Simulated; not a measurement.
`N/C=C\[SiH2]I` and `N/C=C\S` differ in one atom or group.

PBE0-D4/def2-TZVP geometries, multiplicity 1. Each molecule was computed in one conformer, which needn't be the lowest.

Elements past krypton have def2 core potentials.  Spin–orbit coupling is left out; it splits and shifts lone-pair levels of the heavy atoms by tenths of an eV.

| property | `N/C=C\[SiH2]I` |
| --- | --- |
| size of the dipole moment (ωB97M-V/def2-TZVPP) / D | 2.85 |
| LUMO energy (PBE/def2-TZVPP) / eV | -1.56 |
| HOMO energy (B3LYP/def2-TZVPP) / eV | -6.28 |
| HOMO–LUMO gap (B3LYP/def2-TZVPP) / eV | 5.36 |
| HOMO–LUMO gap (PBE0/def2-TZVPP) / eV | 5.76 |
| LUMO energy (B3LYP/def2-TZVPP) / eV | -0.92 |

What does the change do to each property? (An estimate is asked.)

The calculation gave: 
| property | `N/C=C\S` | shift |
| --- | --- | --- |
| size of the dipole moment (ωB97M-V/def2-TZVPP) / D | 2.35 | -0.50 |
| LUMO energy (PBE/def2-TZVPP) / eV | -0.68 | 0.88 |
| HOMO energy (B3LYP/def2-TZVPP) / eV | -6.02 | 0.26 |
| HOMO–LUMO gap (B3LYP/def2-TZVPP) / eV | 6.05 | 0.69 |
| HOMO–LUMO gap (PBE0/def2-TZVPP) / eV | 6.50 | 0.74 |
| LUMO energy (B3LYP/def2-TZVPP) / eV | 0.03 | 0.95 |

With PBE0 the HOMO rises by 0.27 eV and the LUMO rises by 1.00 eV, so the gap widens by about 0.73 eV. PBE moves the HOMO by 0.30 eV and ωB97M-V by 0.25 eV. Dipoles are sizes alone; their direction can turn.

B3LYP here is the variant with VWN-RPA as its local correlation; programs differ in this.

Positive LUMOs are unbound, so they and the gaps depend on the basis.

Wall times of runs on species here (9 to 11 atoms): PBE0-D4/def2-TZVPP single point (2 runs), 3.2 to 4.7 s each on 2 to 4 threads; B97M-V/def2-TZVPP single point, 11 s on 2 threads; wB97M-V/def2-TZVPP single point (2 runs), 13 to 17 s each on 2 to 4 threads; PBE0-D4/def2-TZVP relaxation (2 runs), 32 to 45 s each on 2 to 4 threads; PBE0-D4/def2-TZVP vibrational analysis, 2 min on 2 threads. The processor was Arm Neoverse V1. The hosts were shared, so the times are rough. The program was a development build.
